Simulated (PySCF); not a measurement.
Coordinates in bohr (charge -1 multiplicity 3):
```
Md    0.0000    0.0000    0.0000
H     3.0538    0.0002    2.3895
H    -3.0549   -0.0002    2.3881
H     0.0003    3.0543   -2.3888
H     0.0008   -3.0543   -2.3888
```

Method: PySCF, UPBE0, basis Md Stuttgart RSC 1997 with ECP60, H def2-SVP (scalar-relativistic core potentials, no spin–orbit coupling, density fitting).

This geometry of [MdH4]- is a stationary point at this level.

(1) What is the point group?

(2) Is it a minimum?

(3) Which band is strongest in the infrared?

(4) Give the ideal-gas entropy at 298.15 K and 1 bar by parts.

## Answers

(1) D2d.

(2) Yes: all harmonic wavenumbers are real.

(3) 1185 cm⁻¹ (e), 2986 km/mol.

(4) translation 178.3, rotation 67.2, vibration 14.4, spin 9.1; total 269.1 J/(mol K).

Other isomers or separated fragments may lie lower. Other spin states or occupations of the open shell can lie lower. The pruned grid is coarse for the open f shell: energies are uncertain by about 2 kJ/mol and soft modes are noisy. The lowest empty level of this anion is unbound, so it and the gap depend on the basis. The basis has no diffuse functions, which an anion would want. Spin–orbit coupling, left out here, can matter for elements this heavy.

Timing: the PySCF run behind this (5 atoms in its input) needed 75 s of wall time on 8 threads (processor not recorded).
